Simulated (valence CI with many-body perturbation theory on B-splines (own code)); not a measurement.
The numbers below are computed, except where a source is named.
# Sensitivity of CI+MBPT for Bk91+

Level of theory: configuration interaction combined with many-body perturbation theory (CI+MBPT): four valence electrons over a frozen Dirac-Fock core [He], a basis of 6 s, 6 p, 5 d, 3 f, 1 g functions for each j, with the one-electron correlation potential Σ1, the two-electron term Σ2, the three-electron term Σ3, Breit, model QED; selected CI, second order for the rest, scaled by the run's own slope (own B-spline code, finite nucleus).

No measured spectrum was set against this ion. As an estimate, large intervals hold to a few tenths of a per cent, small ones and those within an open d or f shell to about a per cent.

The reference run has the lowest level (2s^2 2p1/2^2) J=0 and an ionisation energy of 35517.5 eV. Its largest variational space holds 7273 state functions.

Levels are named by their leading jj configuration (3d3/2^4 stands for four electrons in 3d with j = 3/2), which in mixed levels can hold well under half, so a name can repeat and another be missing. Letters in brackets count levels of one name in rising energy.

Reference levels: (2s^2 2p1/2 2p3/2) J=1 382.22, (2s^2 2p1/2 2p3/2) J=2 383.34, (2s 2p1/2^2 2p3/2) J=2 417.82, (2s 2p1/2^2 2p3/2) J=1 427.37, (2s^2 2p3/2^2) J=2 770.10, (2s^2 2p3/2^2) J=0 777.09, (2s 2p1/2 2p3/2^2) J=2 [a] 797.65, (2s 2p1/2 2p3/2^2) J=3 800.97, (2s 2p1/2 2p3/2^2) J=0 809.11, (2s 2p1/2 2p3/2^2) J=1 [a] 811.47, (2s 2p1/2 2p3/2^2) J=2 [b] 811.69, (2s 2p1/2 2p3/2^2) J=1 [b] 812.24 Ry.

Question: Rank these changes by the mean size of the shift of these levels, smallest first.
A. size limit of the variational space 10000 → 1500; orbitals per symmetry with explicit Σ2 and valence Breit (the others get mean screening factors) 5 → 7; second order for the rest on → off
B. three-electron term on → off
C. size limit of the variational space 10000 → 300; second order for the rest on → off

Answer: B (2100 cm⁻¹), A (3200 cm⁻¹), C (6700 cm⁻¹).

Timing: 4 timed runs behind this took 3.1 to 9.5 s of wall time each, on one thread of Arm Neoverse N1. The hosts were shared with other jobs.
